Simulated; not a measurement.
Problem. No, configuration [Rn] 5f14 7s2 (the NIST ground configuration). Calculated with a radial shooting solver on a logarithmic mesh with Libxc functionals: non-relativistic Kohn-Sham, exchange-only LDA, spin-polarised, spherical densities, point nucleus; relativity is left out, which matters for an element this heavy. Some entries of the table are withheld. Estimate them.

orbital,occ.,eigenvalue (Ry),<r> (bohr)
1s,2,-9142.413,0.01482
2s,2,-1618.528,(1)
2p,6,-1571.778,0.05202
3s,2,-421.0038,(2)
3p,6,-397.5146,0.1443
3d,10,-353.4760,0.1245
4s,2,-111.1235,0.3199
4p,6,-99.86898,0.3176
4d,10,-78.73106,0.3102
4f,14,-49.09013,0.2906
5s,2,-23.88157,0.6426
5p,6,-19.23420,0.6641
5d,10,-10.93982,0.7214
6s,2,-2.88997,1.488
6p,6,-1.65440,1.697
5f,14,-1.06265,0.9743
7s,2,-0.19978,4.637

Solution. 
(1) 2s <r> (bohr): 0.06178
(2) 3s <r> (bohr): 0.1526

The run behind this took 0.34 s of wall time on one thread (processor not recorded).
